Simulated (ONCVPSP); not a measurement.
**Md (Z = 101), ONCV: configuration errors across variants**

- Element: Md
- Generator: ONCVPSP 4.0.1
- Type: optimised norm-conserving Vanderbilt (ONCV)
- Functional: PBE
- Relativity: scalar-relativistic
- Frozen core: [Xe] 4f14 5d10
- Valence charge: 23
- Reference configuration: 5f13 6s2 6p6 7s1 (charge +1)
- Partial waves: 6s+7s: rc 2.15 bohr, ncon 5, nbas 8, qcut 6.5 1/bohr, 2 projectors; 6p: rc 1.85 bohr, ncon 4, nbas 9, qcut 6.8 1/bohr, 2 projectors, debl 4 Ha; d scattering state at 0.08 Ha: rc 1.65 bohr, ncon 3, nbas 7, qcut 5.9 1/bohr, 2 projectors, debl 1.7 Ha; 5f: rc 1.55 bohr, ncon 4, nbas 9, qcut 11 1/bohr, 3 projectors, debl 1.8 Ha
- Local potential: polynomial inside 1.50 bohr (lpopt 5, dvloc0 0 Ha)
- Core correction: none

In the d channel the program set the typed energies aside and used 0.050, 1.750 Ha.

All-electron excitation energies from the reference (eV): (1) 5f13 6s2 6p6 7s2 -6.809; (2) 5f13 6s2 6p6 7s0 12.785; (3) 5f12 6s2 6p6 7s0 40.740; (4) 5f13 6s2 6p5 7s2 23.632.

2 further variants failed, have other tests or another functional or relativity, and are left out.

Errors AE − PS in meV (a dash: test not solved or not reliable):

```csv
change,(1),(2),(3),(4),bound ghosts,GHOST(+) flags above zero
base,+5.4,-8.6,+54,-63,none,"s, p"
d: nbas 8,+5.4,-8.6,+54,-63,none,"s, p"
"local potential polynomial inside 1.50 bohr (lpopt 5, dvloc0 4.5 Ha)",+4.8,-8.4,+51,-63,none,s
```

**Question.** Give the same row for: all radii scaled by about 0.95 (s 2.04, p 1.76, d 1.56, f 1.46 bohr); local potential polynomial inside 1.42 bohr (lpopt 5, dvloc0 0 Ha).

**Answer.** +5.4, -8.6, +42, -64; bound ghosts: none; GHOST(+) flags above zero: s, p.

Run times: 4 timed runs behind this took 8.4 to 8.6 s of wall time each, on one thread (processor not recorded).
